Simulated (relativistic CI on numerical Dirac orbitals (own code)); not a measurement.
Calculated at this level of theory: Dirac-Coulomb-Breit CI, orbitals from a KLI potential per configuration, a model potential for QED, unscaled Slater integrals (own radial code, finite nucleus).

Configurations in the expansion (outside the closed core [Kr] 4d10 4f14): 5s2 5p6 5d5, 5s2 5p6 5d4 5f, 5s2 5p5 5d6, 5s2 5p6 5d4 6s, 5s2 5p6 5d4 5g, 5s2 5p6 5d4 6p, 5s 5p6 5d6, 5s2 5p5 5d5 5f, 5s2 5p6 5d3 5f 6s, 5s2 5p6 5d3 6s 6p, 5s2 5p6 5d4 6d, 5s2 5p5 5d5 5g, 5s 5p6 5d5 5f, 5s2 5p6 5d4 7s, 5s2 5p6 5d3 6s2, 5s2 5p6 5d2 5f 6s2, 5s2 5p6 5d2 5g 6s2, 5s2 5p6 5d2 6s2 6p, 5s2 5p6 5d3 6p2, 5s2 5p6 5d2 5f 6p2, 5s2 5p6 5d2 6s 6p2, 5s2 5p6 5d2 5g 6p2, 5s2 5p6 5d2 6p3, 5p6 5d7, 5p5 5d8. Double excitations out of closed p, d and f shells are left out; levels of such configurations are missing from the list, as are those of other unlisted configurations, and high levels can miss mixing partners. These lack a partner that the ground configuration has and come out too high: 5s2 5p5 5d5 5f, 5s2 5p5 5d5 5g.

At this charge energies of transitions that change n are usually good to better than 1 %, and those within a shell (Δn = 0) to a few per cent. Terms inside the open d or f shell come out 10 to 20 % too wide with unscaled integrals.

Outline of the computed level scheme of Ac XVII. Lowest level of each configuration: 5s2 5p6 5d5 4P_5/2 at 0.0000 eV; 5s2 5p6 5d4 6s 4P_1/2 at 81.8448 eV.

LS names give the leading component of a level, which can be under half, so a name can repeat, a term be missing and a line seem to break the LS rules.

The run behind this needed 20 s on one thread of Arm Neoverse V1. The host was shared, so the time is rough.
